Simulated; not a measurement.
`[CH3][SnH]([AlH2])[SiH3]` + `CCN` → `CCN[SiH3]` + `[CH3][SnH2][AlH2]`  (cleavage of the Si–Sn bond)

Isolated molecules relaxed with PBE0-D4/def2-TZVP; ΔE leaves out vibrations. CCSD(T)/CBS is the MP2 limit (def2-TZVPP, def2-QZVPP) plus CCSD(T) − MP2 in def2-TZVPP, frozen cores. DFT in def2-TZVPP. Elements past krypton have def2 core potentials. For Sn outer-core shells are correlated without core-valence functions, which leaves a few kJ/mol of doubt a bond. One conformer a species, not always the lowest.

```csv
level,ΔE (kJ/mol)
PBE-D4,1.9
revPBE-D4,-1.9
B97M-V,-19.7
PBE0-D4,-2.5
r2SCANh,-9.3
BHLYP,-21.0
CCSD(T)/def2-SVP,-10.3
MP2/def2-QZVPP,-12.7
```

What does CCSD(T)/CBS give? (Estimate.)

Computed: -9.6 kJ/mol. The listed levels differ from it by 11.5, 7.7, -10.1, 7.1, 0.3, -11.4, -0.7, -3.1 kJ/mol.

Largest T1 diagnostic among the species: 0.012.

From PBE to PBE0 (25 % exact exchange), in def2-TZVPP and without D4, ΔE moves by −4.7 kJ/mol. Leaving LDA and LC-ωPBE aside and taking each functional with its dispersion term where it has one, the values, not all of them listed here, spread over 22.9 kJ/mol, from CAM-B3LYP-D4 to PBE-D4. LDA lies −8.4 kJ/mol from PBE without D4.

CCSD(T)/CBS has its own doubt, a few kJ/mol and more with outer-core shells, so smaller differences from it don't rank the levels.

Wall times of runs on species here (10 to 13 atoms): revPBE-D4/def2-TZVPP single point (4 runs), 0.9 to 9.1 s each; CAM-B3LYP-D4/def2-TZVPP single point (4 runs), 1.4 to 11 s each; B97M-V/def2-TZVPP single point (4 runs), 3.3 to 21 s each; PBE0-D4/def2-TZVP vibrational analysis (4 runs), 47 s to 5 min each. They ran on 2 to 4 threads of AMD EPYC or Arm Neoverse V1 (where recorded). Some hosts were shared, and the program was a development build.
